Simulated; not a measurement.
Species: Es. Configuration: [Rn] 5f11 7s2.

Method: scalar-relativistic Kohn-Sham, BLYP, spin-polarised, spherical densities, finite nucleus; open shells are filled with parallel spins first (spin-orbit coupling, left out, can overturn this in heavy ions); Fermi nuclear charge, rms radius 5.85 fm (estimated from 0.836 A^(1/3) + 0.57 fm); computed with a radial shooting solver on a logarithmic mesh with Libxc functionals.

Energy parts (eV):
| part | energy |
|---|---|
| total | -919634.15 |
| kinetic | 1117560.19 |
| electron-nucleus | -2361275.80 |
| Hartree | 338814.12 |
| exchange-correlation | -14732.65 |

Orbitals (lengths in bohr, moments of r in powers of bohr):
| orbital | occ. | eigenvalue (eV) | <r^4> |
|---|---|---|---|
| 1s up | 1 | -138997.8 | 1.312e-07 |
| 1s down | 1 | -138997.8 | 1.312e-07 |
| 2s up | 1 | -26750.06 | 0.00001728 |
| 2s down | 1 | -26750.04 | 0.00001728 |
| 2p up | 3 | -21605.24 | 0.00001706 |
| 2p down | 3 | -21605.22 | 0.00001706 |
| 3s up | 1 | -6908.633 | 0.0006077 |
| 3s down | 1 | -6908.230 | 0.0006076 |
| 3p up | 3 | -5504.181 | 0.0007701 |
| 3p down | 3 | -5503.753 | 0.0007701 |
| 3d up | 5 | -4419.012 | 0.0006014 |
| 3d down | 5 | -4418.673 | 0.0006013 |
| 4s up | 1 | -1831.837 | 0.01183 |
| 4s down | 1 | -1831.578 | 0.01183 |
| 4p up | 3 | -1374.382 | 0.01710 |
| 4p down | 3 | -1374.167 | 0.01710 |
| 4d up | 5 | -961.1567 | 0.02104 |
| 4d down | 5 | -960.9164 | 0.02103 |
| 4f up | 7 | -540.5896 | 0.02165 |
| 4f down | 7 | -540.2051 | 0.02162 |
| 5s up | 1 | -418.7813 | 0.1946 |
| 5s down | 1 | -417.5633 | 0.1939 |
| 5p up | 3 | -272.6282 | 0.3298 |
| 5p down | 3 | -271.0773 | 0.3286 |
| 5d up | 5 | -132.0548 | 0.6405 |
| 5d down | 5 | -130.2658 | 0.6398 |
| 5f up | 7 | -5.0671 | 7.151 |
| 5f down | 4 | -3.4150 | 9.208 |
| 6s up | 1 | -58.4161 | 4.792 |
| 6s down | 1 | -56.8957 | 4.899 |
| 6p up | 3 | -24.8252 | 13.99 |
| 6p down | 3 | -23.7868 | 14.69 |
| 7s up | 1 | -3.9778 | 475.8 |
| 7s down | 1 | -3.8626 | 502.7 |

The highest occupied level is 5f down at -3.415 eV. For comparison, the ionisation energy in NIST's Atomic Spectra Database is 6.368 eV (measured). In exact Kohn-Sham theory the highest level is minus the ionisation energy, but local and semilocal functionals leave it too shallow, through self-interaction and a potential that decays too fast; potentials with the right tail come closer. Spin moment in Bohr magnetons: 3. The spin density at the nucleus is -0.79 e/bohr^3 (1s 0.03, 2s -1.92, 3s -13.72, 4s 12.98, 5s -46.67, 6s 39.53, 7s 8.99).

Cost: the calculation behind this took 0.38 s of wall time on one thread (processor not recorded).
